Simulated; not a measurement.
Results of a calculation; reference values are marked as such.
Species: Ta+. Configuration: [Xe] 4f13 5d3 6s2 (not the ground configuration). Code: a radial shooting solver on a logarithmic mesh with Libxc functionals. Model: scalar-relativistic Kohn-Sham, PBEsol, spin-polarised, spherical densities, finite nucleus; open shells are filled with parallel spins first (spin-orbit coupling, left out, can overturn this in heavy ions); Fermi nuclear charge, rms radius 5.3507 fm.

Normalised radial functions P(r) = r R(r), r in bohr:

```
   r/bohr * 4f down (the largest magnitude, 1.29, reaches the edge; | marks zero)
 0.003623 *
  0.00491 *
 0.006654 *
 0.009018 *
  0.01222 *
  0.01656 *
  0.02245 *
  0.03018 *
   0.0409 *
  0.05543 |*
  0.07513 |  *
   0.1018 |      *
    0.138 |              *
    0.187 |                         *
   0.2535 |                                       *
   0.3408 |                                                   *
   0.4618 |                                                      *
   0.6259 |                                               *
   0.8483 |                                  *
     1.15 |                   *
    1.558 |         *
    2.112 |  *
    2.862 |*
    3.848 *
    5.214 *
    7.067 *
    9.578 *
```

4f down: eigenvalue -42.547 eV, 0 radial nodes, <r> = 0.617 bohr, 90 % of the charge inside 1.02 bohr.

Timing: the calculation behind this took 0.38 s of wall time on one thread (processor not recorded).
